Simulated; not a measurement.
trans-[CrCl2(acac)2]2- (C10H14Cl2CrO4²⁻), relaxed as a singlet with RKS r2SCAN-D4/def2-SVP, starting from the r2SCAN-D4/def2-SVP geometry of the charge -2 quintet. Force threshold 0.03 eV/Å.

A multiply charged anion in the gas phase is held together partly by the finite basis. The restricted singlet is unstable towards broken spin symmetry in Hartree–Fock (as tested in another run); at r2SCAN-D4/def2-SVP this wasn't settled. The highest occupied level of the charge -2 singlet lies above zero (up to 5.27 eV). The electron is either unbound and held by the finite basis, or the level is raised by self-interaction error. The name describes the quintet; other states may take another shape. At r2SCAN-D4/def2-SVP a triplet of charge -2 lies 2.26 eV below the restricted singlet, each at its own geometry.

Start:

Cartesian coordinates in Å:
```
Cr 0.005 0.003 -0.006
Cl -1.351 -0.700 1.829
Cl 1.363 0.705 -1.842
O -0.854 -1.346 -1.159
C -0.472 -2.562 -1.338
C -1.347 -3.357 -2.280
C 0.650 -3.168 -0.739
C 1.514 -2.504 0.154
C 2.694 -3.237 0.748
O 1.403 -1.280 0.536
H -0.993 -4.393 -2.421
H -2.388 -3.384 -1.903
H -1.395 -2.857 -3.268
H 0.861 -4.216 -0.980
H 2.763 -4.284 0.407
H 2.631 -3.225 1.855
H 3.637 -2.714 0.492
O 0.866 1.353 1.145
C 0.477 2.565 1.333
C 1.341 3.357 2.287
C -0.649 3.168 0.738
C -1.510 2.505 -0.158
C -2.696 3.234 -0.746
O -1.391 1.284 -0.549
H 0.989 4.393 2.424
H 1.375 2.857 3.275
H 2.388 3.379 1.922
H -0.868 4.213 0.987
H -2.774 4.277 -0.395
H -3.634 2.701 -0.495
H -2.634 3.233 -1.853
```

```json
{"step": "1", "energy (eV)": "-72219.9350", "largest force component (eV/Å)": "0.854", "SCF passes": "80"}
{"step": "2", "energy (eV)": "-72220.0208", "largest force component (eV/Å)": "0.305", "SCF passes": "37"}
{"step": "3", "energy (eV)": "-72220.0384", "largest force component (eV/Å)": "0.132", "SCF passes": "43"}
{"step": "4", "energy (eV)": "-72220.0418", "largest force component (eV/Å)": "0.020", "SCF passes": "46"}
```

Force components are those of the run's own axes.

End:

```xyz
31

Cr    0.0044    0.0024   -0.0057
Cl   -1.3698   -0.6961    1.8517
Cl    1.3783    0.7010   -1.8628
O    -0.9094   -1.2832   -1.1573
C    -0.5003   -2.4758   -1.3262
C    -1.3539   -3.3138   -2.2641
C     0.6390   -3.0627   -0.7289
C     1.5082   -2.4152    0.1790
C     2.6789   -3.1923    0.7588
O     1.4137   -1.2135    0.5856
H    -0.9724   -4.3404   -2.3964
H    -2.3892   -3.3638   -1.8797
H    -1.4130   -2.8239   -3.2534
H     0.8558   -4.1091   -0.9761
H     2.7331   -4.2314    0.3927
H     2.6070   -3.2045    1.8619
H     3.6265   -2.6775    0.5148
O     0.9146    1.2860    1.1508
C     0.5009    2.4762    1.3255
C     1.3503    3.3124    2.2687
C    -0.6395    3.0623    0.7295
C    -1.5060    2.4160   -0.1819
C    -2.6793    3.1917   -0.7584
O    -1.4082    1.2161   -0.5928
H     0.9726    4.3411    2.3953
H     1.3979    2.8248    3.2599
H     2.3893    3.3559    1.8937
H    -0.8599    4.1068    0.9814
H    -2.7383    4.2283   -0.3860
H    -3.6248    2.6712   -0.5185
H    -2.6064    3.2111   -1.8613
```

By distances, no bond broke or formed. The bond that changes most is Cr1–Cl2, from 2.39 to 2.41 Å (atoms count from 1).

No frequencies were taken in this run, so the end may be a saddle point.

Run time 20 s (2 threads of AMD EPYC 7R13 on a shared host and a share (18 GiB) of an NVIDIA H100 80GB HBM3), peak host memory 1.2 GiB.
